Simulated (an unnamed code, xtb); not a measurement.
## Ligand exchange: BH(CH3)2 + SiH3(SnH3) → B(CH3)2(SiH3) + SnH4

Species: BH(CH3)2, singlet; SiH3(SnH3), singlet; B(CH3)2(SiH3), singlet; SnH4 `[SnH4]`, singlet. The partners trade H for SiH3: B–H and Sn–SiH3 bonds give way to B–SiH3 and Sn–H.

Shapes, held fixed at every level: PBE0-D4/def2-TZVP. Programs: unnamed code, xtb 6.7.1, xtb 6.7.1 later snapshot. The zero-point and thermal change to 298 K, harmonic and unscaled (PBE0-D4/def2-TZVP), is -5.3 kJ/mol.

Q: Estimate ΔH(298 K) of this reaction.

A: The highest level, CCSD(T)/def2-TZVPP, gives ΔH(298 K) = +39.0 kJ/mol; the levels span +38.2 to +71.7. The column of differences is taken from that level and isn't an error. No measured value is set beside it here. For atoms past krypton def2 sets carry core potentials with scalar relativity. Correlated rows may include outer-core shells of Sn, which these sets cover unevenly.

| level | kind | ΔH(298 K) (kJ/mol) | less CCSD(T)/def2-TZVPP |
| --- | --- | --- | --- |
| GFN2-xTB | semi-empirical | +71.7 | +32.7 |
| HF/def2-SVP | Hartree–Fock | +44.9 | +5.9 |
| HF/def2-TZVPP | Hartree–Fock | +46.5 | +7.5 |
| PBE-D4/def2-TZVPP | GGA | +38.2 | -0.8 |
| BHLYP-D4/def2-TZVPP | global hybrid | +44.2 | +5.2 |
| r2SCAN0-D4/def2-TZVPP | global hybrid | +42.2 | +3.2 |
| wB97X-V/def2-TZVPP | range-separated hybrid | +39.0 | 0.0 |
| CCSD/def2-TZVPP | coupled cluster or CI | +40.3 | +1.3 |
| CCSD(T)/def2-TZVPP | coupled cluster or CI | +39.0 | 0.0 |

Timing: PBE0-D4/def2-TZVP vibrational analysis in the unnamed code (4 runs, 5 to 13 atoms), 22 s to 2.1 min each on 2 to 4 threads. Some hosts were shared, and the unnamed code was a development build.
